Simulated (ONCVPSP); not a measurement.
# u(r) = r·R(r): atom against pseudo-atom (fermium)

Columns: radius, all-electron u(r) and pseudo u(r) of the 6p shell (level -28.63 eV) of fermium in the configuration [Xe] 4f14 5d10 5f11 6s2 6p6 6d1 7s1.75 7p0.25; revPBE, scalar-relativistic, ONCV scheme, ONCVPSP 4.0.1.

```tsv
r (bohr)	all-electron	pseudo
0.148	-0.0176	0.0279
0.295	0.2099	0.1066
0.443	-0.3932	0.2265
0.590	-0.4390	0.3696
0.738	-0.0637	0.5193
0.885	0.3649	0.6559
1.033	0.6862	0.7662
1.180	0.8686	0.8394
1.328	0.9392	0.8728
1.475	0.9318	0.8674
1.623	0.8766	0.8295
1.770	0.7966	0.7679
1.918	0.7056	0.6911
2.065	0.6146	0.6085
2.213	0.5278	0.5258
2.360	0.4492	0.4487
2.508	0.3790	0.3789
2.655	0.3183	0.3182
2.802	0.2661	0.2660
2.950	0.2214	0.2213
3.098	0.1836	0.1836
3.245	0.1521	0.1521
3.393	0.1256	0.1256
3.540	0.1037	0.1037
3.688	0.0853	0.0853
3.835	0.0702	0.0702
```

**Question.** How many radial nodes do the two functions have?

**Answer.** The all-electron 6p function has n − l − 1 = 4 (the table is too coarse to show those close to the nucleus); the pseudo-wave has 0, since the states of the same l below it are removed with the core.

**Question.** At about which radius was the pseudo-wave matched?

**Answer.** 2.95 bohr. The columns agree to 0.0005 from 2.51 bohr on; several derivatives are matched, so the curves merge somewhat inside the radius.

**Question.** Where does each function peak?

**Answer.** Outermost all-electron maximum near 1.33 bohr, pseudo maximum near 1.33 bohr (to the table’s step).

**Question.** Is the pseudo-wave norm-conserving?

**Answer.** Yes: the ONCV scheme keeps the norm inside the radius equal to the all-electron one, which fixes the energy derivative of the logarithmic derivative at the level.

Run time: the ONCVPSP run behind this took 8.3 s (wall time) on one thread (processor not recorded).
